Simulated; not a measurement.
Series Cu(amdMe)L: PBE-D4/def2-SVP single points on relaxed structures, gas phase. Binding counts from free atoms in the multiplicity of their measured ground term, without zero-point energy. Names give formal oxidation states. The structures are stationary points that may keep the symmetry of their start. Remarks come from the PBE and PBE0 runs and from stability tests at other levels; not every state was tested.

| species | atoms | state | geometry | HOMO (eV) | LUMO (eV) | gap (eV) | binding per atom (eV) | point group (within 0.1 Å) | remarks |
| --- | --- | --- | --- | --- | --- | --- | --- | --- | --- |
| Cu(amdMe)(C2H2) (C6H11CuN2) | 20 | singlet | r2SCAN-D4/def2-SVP | -3.95 | -1.37 | 2.58 | 4.33 | – | restricted SCF unstable in HF |
| Cu(amdMe)(C2H4) (C6H13CuN2) | 22 | singlet | PBE-D4/def2-SVP | -3.89 | -1.29 | 2.60 | 4.25 | – | restricted SCF unstable in HF |
| Cu(amdMe)(CNtBu) (C9H18CuN3) | 31 | singlet | PBE-D4/def2-SVP | -3.42 | -1.07 | 2.35 | 4.36 | – | – |

Task: Estimate the rows for Cu(amdMe)(C3H6) (C7H15CuN2) (singlet, PBE-D4/def2-SVP geometry).

Result: 
| species | atoms | state | geometry | HOMO (eV) | LUMO (eV) | gap (eV) | binding per atom (eV) | point group (within 0.1 Å) | remarks |
| --- | --- | --- | --- | --- | --- | --- | --- | --- | --- |
| Cu(amdMe)(C3H6) (C7H15CuN2) | 25 | singlet | PBE-D4/def2-SVP | -3.83 | -1.11 | 2.72 | 4.27 | – | restricted SCF unstable in HF |

The gap (eV) runs from 2.35 (Cu(amdMe)(CNtBu)) to 2.72 (Cu(amdMe)(C3H6)). It doesn't follow size steadily. The binding per atom (eV) runs from 4.25 (Cu(amdMe)(C2H4)) to 4.36 (Cu(amdMe)(CNtBu)). It doesn't follow size steadily.

Cost: 13 of the runs behind this (inputs of 20 to 31 atoms) took 1.5 to 65 s of wall time each (median 8.5 s), on 2 to 4 threads of AMD EPYC 7R13 or Arm Neoverse V1, plus one NVIDIA H100 GPU for 9 of the runs. The hosts and some GPUs were shared with other jobs. The program was a development build.
